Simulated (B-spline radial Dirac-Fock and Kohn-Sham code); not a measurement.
X-ray scattering factor of Fm³⁶⁺

System: fermium as Fm³⁶⁺, 1s2 2s2 2p6 3s2 3p6 3d10 4s2 4p6 4d10 4f14 5s2 5p2.

Method: relativistic Hartree-Fock (Dirac-Fock) wave functions, averaged over the configuration. Computed with a radial finite-basis atomic code. f₀ is the Fourier transform of the spherical electron density, S the Waller-Hartree incoherent function, and s = sin θ/λ. The electron scattering factor follows from the Mott-Bethe formula f_e = 0.023934 Å⁻¹·(Z − f₀)/s².

```
s (Å⁻¹)      f₀       S  f_e (Å)
      0  64.000   0.000        –
   0.09  63.704   0.252  107.248
   0.11  63.559   0.375   72.081
   0.13  63.385   0.522   51.854
   0.16  63.073   0.783   34.524
   0.19  62.699   1.093   24.730
   0.24  61.947   1.706   15.812
   0.29  61.042   2.426   11.087
   0.35  59.772   3.407    7.860
   0.43  57.809   4.860    5.461
   0.52  55.303   6.615    3.956
   0.63  51.948   8.825    2.898
   0.77  47.453  11.608    2.121
   0.93  42.341  14.649    1.596
   1.14  36.135  18.360    1.176
   1.38  30.118  22.201    0.878
   1.68  24.318  26.435    0.642
   2.05  19.431  30.988    0.459
   2.49  15.917  35.787    0.325
   3.03  13.386  40.825    0.226
   3.69  11.127  45.483    0.156
   4.49   8.735  49.350    0.108
   5.47   6.602  52.628    0.075
```

f₀ starts at the number of electrons, 64, and has fallen to half at s ≈ 1.30 Å⁻¹. The sum of ⟨r²⟩ over the electrons is 4.979 bohr². For an ion f_e diverges as s goes to zero, because of the net charge.
